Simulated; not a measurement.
Single points on fac-[Mn(NCS)3(NH3)3]- (C₃H₉MnN₆S₃⁻).

```yaml
crystal:
  periodic: [false, false, false]
  atoms:
    - {symbol: Mn, position_ang: [0.132823, 0.144582, 0.142002]}
    - {symbol: N, position_ang: [-0.077857, -0.044697, 2.035560]}
    - {symbol: C, position_ang: [-0.461904, -0.436777, 3.105160]}
    - {symbol: S, position_ang: [-0.996001, -0.982725, 4.552543]}
    - {symbol: N, position_ang: [0.210398, 0.190011, -1.956053]}
    - {symbol: H, position_ang: [-0.341628, -0.438507, -2.556336]}
    - {symbol: H, position_ang: [1.206425, 0.050891, -2.190334]}
    - {symbol: H, position_ang: [-0.020911, 1.160854, -2.221468]}
    - {symbol: N, position_ang: [2.038860, 0.029720, -0.003603]}
    - {symbol: C, position_ang: [3.141520, -0.299613, -0.351316]}
    - {symbol: S, position_ang: [4.635273, -0.759289, -0.835819]}
    - {symbol: N, position_ang: [-1.967002, 0.112872, 0.146186]}
    - {symbol: H, position_ang: [-2.523869, -0.496302, -0.469124]}
    - {symbol: H, position_ang: [-2.252211, 1.088188, -0.037577]}
    - {symbol: H, position_ang: [-2.237979, -0.093608, 1.121037]}
    - {symbol: N, position_ang: [-0.110792, 2.034698, -0.043551]}
    - {symbol: C, position_ang: [-0.513716, 3.100726, -0.426311]}
    - {symbol: S, position_ang: [-1.073453, 4.543191, -0.959112]}
    - {symbol: N, position_ang: [0.244370, -1.952041, 0.187278]}
    - {symbol: H, position_ang: [1.243281, -2.167890, 0.039684]}
    - {symbol: H, position_ang: [-0.301489, -2.560924, -0.438262]}
    - {symbol: H, position_ang: [0.025851, -2.223341, 1.159423]}
basis:
  gaussian: {orbitals: def2-SVP, initial_orbitals: start.molden}
total_charge: -1
magnetization: {spin_polarized: true, initial_magnetization: 1}
hamiltonian: {xc: pbe, dispersion: d4}
scf: {omitted_lower_state_checks: [starts]}
output: {orbitals: {seedname: orbitals}}
```

The file start.molden holds the orbitals of an earlier run on this structure, at another level or in another basis.

```sh
$ dft run in.yaml --threads 2 --pin off --events-out ev --progress --plain --max-ram 22528MiB --backend cuda --devices 0, --max-vram 18GiB
```

It prints (some lines left out):

```
Functional definition: PBE
3070 factors; their error is unknown
mean field evaluation 1: about -75971.1726 eV, gradient 1.3e1 eV
mean field evaluation 2: about -75972.1966 eV, gradient 9.2e-1 eV
mean field evaluation 4: about -75972.0496 eV, gradient 2.6e-1 eV
mean field evaluation 8: about -75972.0499 eV, gradient 3.7e-5 eV
mean field evaluation 16: about -75972.0499 eV, gradient 2.7e-6 eV
mean field -75972.04988638 eV, -2791.9213376193 hartree, gradient 2.7e-6 eV, S^2 0.761513; 0 other end points of the search recorded, 0 dependent functions left out
reference -75972.04994886 eV, -2791.9213399157 hartree; 72, 71 occupied and 184, 185 virtual orbitals, 3070 factors
Total energy: -75972.93604742 eV, -2791.9539034371 hartree
Checks for a lower state left out: starts
```

It took 7 s on 2 threads of AMD EPYC 7R13 on a shared host and a share (18 GiB) of an NVIDIA H100 80GB HBM3, peak host memory 0.99 GiB.

Geometry: PBE-D4/def2-SVP.

The highest occupied level of the charge -1 doublet lies above zero (up to 0.53 eV). By energy differences its removal costs 2.40 eV (vertical, to the charge 0 triplet, at PBE0-D4/def2-TZVP). At PBE0-D4/def2-TZVP a quartet of charge -1 lies 0.68 eV below the doublet, each at its own geometry.
